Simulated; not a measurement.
`FC1([TeH])CO1` + `[SiH3][SeH]` → `[SeH][SiH2][TeH]` + `FC1CO1`  (formal exchange of groups at a Te–C bond)

Isolated molecules relaxed with PBE0-D4/def2-TZVP; ΔE leaves out vibrations. CCSD(T)/CBS is the MP2 limit (def2-TZVPP, def2-QZVPP) plus CCSD(T) − MP2 in def2-TZVPP, frozen cores. DFT in def2-TZVPP. HSE06 is defined as in plane-wave codes. def2 core potentials past Kr. For Se, Te outer-core shells are correlated without core-valence functions, which leaves a few kJ/mol of doubt a bond. Scalar relativity is left out up to krypton. One conformer a species, not always the lowest.

```tsv
level	ΔE (kJ/mol)
r2SCAN-D4	-109.8
HSE06	-116.0
CCSD(T)/def2-SVP	-108.1
CCSD/def2-TZVPP	-109.4
```

(1) What does CCSD(T)/CBS give? (Estimate.)

Largest T1 diagnostic among the species: 0.012.

## Answers

(1) The calculation gave: -110.4 kJ/mol. The listed levels differ from it by 0.6, -5.6, 2.3, 1.0 kJ/mol.

From PBE to PBE0 (25 % exact exchange), in def2-TZVPP and without D4, ΔE moves by −7.9 kJ/mol. In def2-TZVPP, CCSD(T) changes the Hartree–Fock value by +13.6 kJ/mol (the triples alone add +2.6 kJ/mol) and MP2 changes it by +8.6 kJ/mol. Leaving LDA and LC-ωPBE aside and taking each functional with its dispersion term where it has one, the values, not all of them listed here, spread over 18.8 kJ/mol, from PBE-QIDH to BLYP-D4.

CCSD(T)/CBS has its own doubt, a few kJ/mol and more with outer-core shells, so smaller differences from it don't rank the levels.

Wall times of runs on species here (6 to 8 atoms): BLYP-D4/def2-TZVPP single point (4 runs), 0.85 to 2.2 s each; CCSD(T)/def2-SVP single point (4 runs), 0.95 to 7 s each; MP2/def2-QZVPP single point (4 runs), 7.5 to 20 s each; PBE0-D4/def2-TZVP vibrational analysis (4 runs), 33 s to 2 min each. They ran on 2 to 4 threads of Arm Neoverse V1 or Intel Xeon 6975P-C (where recorded). Some hosts were shared with other jobs. The program was a development build.
